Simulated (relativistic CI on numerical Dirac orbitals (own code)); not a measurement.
# Po55+: sensitivity of the levels to the model

Base calculation: Dirac-Coulomb-Breit CI, orbitals from a KLI potential per configuration, model QED (radiative potential, 1s self-energy scaled to tabulated hydrogen-like ionisation energies), unscaled Slater integrals.

Configuration list (outside the closed core [Ar]): 3d¹⁰4s, 3d¹⁰4p, 3d¹⁰4d, 3d¹⁰4f, 3d¹⁰5s, 3d¹⁰5p, 3d¹⁰5d, 3d¹⁰5f, 3d¹⁰5g, 3d⁹4p², 3d¹⁰6s, 3d¹⁰6p, 3d⁹4s², 3d⁸4s4p², 3d⁹4p4d, 3d¹⁰6d. Levels of other configurations are missing.

The lowest level and the first level of each name with at least 55 % of one term (blank where a level has no safe partner in the second run):

```tsv
Level	Base (eV)	Shift (eV)
3d¹⁰4s ²S1/2	0.00	0.00
3d¹⁰4p ²P°1/2	123.53	-1.78
3d¹⁰4p ²P°3/2	321.85	+0.19
3d¹⁰4d ²D3/2	506.10	+0.88
3d¹⁰4d ²D5/2	547.80	+1.73
3d¹⁰4f ²F°5/2	742.84	+2.24
3d¹⁰4f ²F°7/2	754.55	+2.81
3d¹⁰5s ²S1/2	1402.27	+1.76
3d¹⁰5p ²P°1/2	1462.62	+0.88
3d¹⁰5p ²P°3/2	1556.65	+1.77
3d¹⁰5d ²D3/2	1645.24	+2.11
3d¹⁰5d ²D5/2	1665.61	+2.55
3d¹⁰5f ²F°5/2	1752.67	+2.81
3d¹⁰5f ²F°7/2	1759.31	+3.05
```

At this charge energies of transitions that change n are usually good to better than 1 %, and those within a shell (Δn = 0) to a few per cent.

Q: One thing was changed in a second run, which moved the levels as shown. Which?
A. valence Slater integrals scaled by 0.9
B. Breit term removed
C. configuration mixing switched off
D. QED terms removed

A: B. Breit term removed. The Breit term mainly narrows fine-structure intervals, so removing it widens them.

LS names give the leading component of a level, which can be under half, so a name can repeat, a term be missing and a line seem to break the LS rules.

Cost: of two timed runs behind this, the shorter needed 0.69 s of wall time and the longer 0.99 s, on one thread (processor not recorded).
